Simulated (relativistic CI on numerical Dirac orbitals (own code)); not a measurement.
**Line list: Electric-dipole lines, Th79+**

Computed by Dirac-Coulomb-Breit CI, KLI orbitals optimised for each configuration, QED by a radiative potential, unscaled Slater integrals (own radial code, finite nucleus).

Configuration list (outside the closed core [Ne]): 3s, 3p, 3d, 4s, 4p, 4d, 4f, 5s, 5p, 5d, 5f, 5g, 6s, 6p, 6d. Levels of other configurations are missing.

```tsv
λ vac (Å)	Lower	Upper	A (s⁻¹)	log gf	S velocity/length
1.8902	3d 2D_3/2 [4]	5f 2F°_5/2 [18]	2.01e+14	-0.19	0.99
1.9458	3d 2D_5/2 [5]	5f 2F°_7/2 [19]	2.00e+14	-0.04	0.99
2.1973	3p 2P°_1/2 [2]	4d 2D_3/2 [9]	2.05e+14	-0.23	0.99
2.6009	3p 2P°_3/2 [3]	4d 2D_5/2 [10]	2.84e+14	0.24	0.99
2.7104	3d 2D_3/2 [4]	4f 2F°_5/2 [11]	5.66e+14	0.57	1.00
2.8140	3d 2D_5/2 [5]	4f 2F°_7/2 [12]	5.79e+14	0.74	1.00
5.6675	4p 2P°_3/2 [8]	5d 2D_5/2 [17]	5.59e+13	0.21	1.00
5.8482	4d 2D_3/2 [9]	5f 2F°_5/2 [18]	9.96e+13	0.49	1.00
6.0461	4d 2D_5/2 [10]	5f 2F°_7/2 [19]	1.06e+14	0.67	1.00
6.1727	4f 2F°_5/2 [11]	5g 2G_7/2 [20]	1.72e+14	0.89	1.00
6.2590	4f 2F°_7/2 [12]	5g 2G_9/2 [21]	1.74e+14	1.01	1.00
10.304	3p 2P°_1/2 [2]	3d 2D_3/2 [4]	8.84e+12	-0.25	1.03
10.455	3s 2S_1/2 [1]	3p 2P°_3/2 [3]	1.19e+13	-0.11	1.01
10.502	5p 2P°_3/2 [15]	6d 2D_5/2 [26]	1.61e+13	0.20	0.99
25.528	4s 2S_1/2 [6]	4p 2P°_3/2 [8]	2.83e+12	0.04	1.01
25.540	4p 2P°_1/2 [7]	4d 2D_3/2 [9]	2.49e+12	-0.01	1.01
50.931	5s 2S_1/2 [13]	5p 2P°_3/2 [15]	9.12e+11	0.15	1.01
51.141	5p 2P°_1/2 [14]	5d 2D_3/2 [16]	8.51e+11	0.13	1.01
89.395	6s 2S_1/2 [22]	6p 2P°_3/2 [24]	3.59e+11	0.24	1.02
89.853	6p 2P°_1/2 [23]	6d 2D_3/2 [25]	3.45e+11	0.22	1.01
```

Terms are leading LS components. Brackets give the number of a level in order of energy, since labels repeat. The list gives strong lines, with weight on those to low levels. Levels whose partners in the same complex of configurations lie outside the list can be far off, and so can their lines. Rates are taken at the computed energies, electric ones in the length gauge. A velocity-to-length ratio far from 1 marks an uncertain rate.

At this charge energies of transitions that change n are usually good to better than 1 %, and those within a shell (Δn = 0) to a few per cent.

Timing: the calculation behind this took 0.62 s of wall time on one thread (processor not recorded).
